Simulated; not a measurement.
Values are calculated unless marked as measured or tabulated.
Ionisation of the berkelium ion Bk+, [Rn] 5f9 7s1, to [Rn] 5f9 as the strength of local exchange is varied. Code: a radial shooting solver on a logarithmic mesh with Libxc functionals. Model: Dirac Kohn-Sham, Slater X-alpha exchange (alpha = 2/3 is LDA exchange), no correlation, spin-unpolarised, spherical densities, point nucleus; open shells fill j = l - 1/2 first.

| alpha | E(Bk+) (hartree) | exchange (hartree) | IE (eV) | -e of the level emptied (eV) | <r> of it (bohr) |
|---|---|---|---|---|---|
| 0.642 | -32184.1512 | -483.7319 | 11.379 | 8.489 (7s1/2) | 3.681 |
| 0.667 | -32202.9939 | -502.8802 | 11.511 | 8.620 (7s1/2) | 3.661 |
| 0.781 | -32289.0646 | -590.4891 | 12.128 | 9.237 (7s1/2) | 3.572 |
| 0.946 | -32414.0688 | -718.1390 | 13.060 | 10.179 (7s1/2) | 3.449 |
| 0.974 | -32435.3318 | -739.9001 | 13.223 | 10.344 (7s1/2) | 3.429 |
| 0.991 | -32448.2485 | -753.1262 | 13.322 | 10.445 (7s1/2) | 3.417 |
| ? | -32180.3840 | -479.9050 | 11.353 | 8.463 (7s1/2) | 3.685 |

Which alpha was used in the last row?

Answer. alpha = 0.637. NIST Atomic Spectra Database: 11.9 +/- 0.4 eV (semi-empirical). The Delta-SCF value meets it near alpha = 0.74. Spin polarisation and multiplet splitting are left out, so open shells lie too high by an amount that depends on their filling.

Beside tabulated values, note that spin-unpolarised runs miss the spin-polarisation part of the exchange energy of open shells.

Cost: 14 timed runs behind this took 0.45 to 0.54 s of wall time each (median 0.5 s), on one thread (processor not recorded).
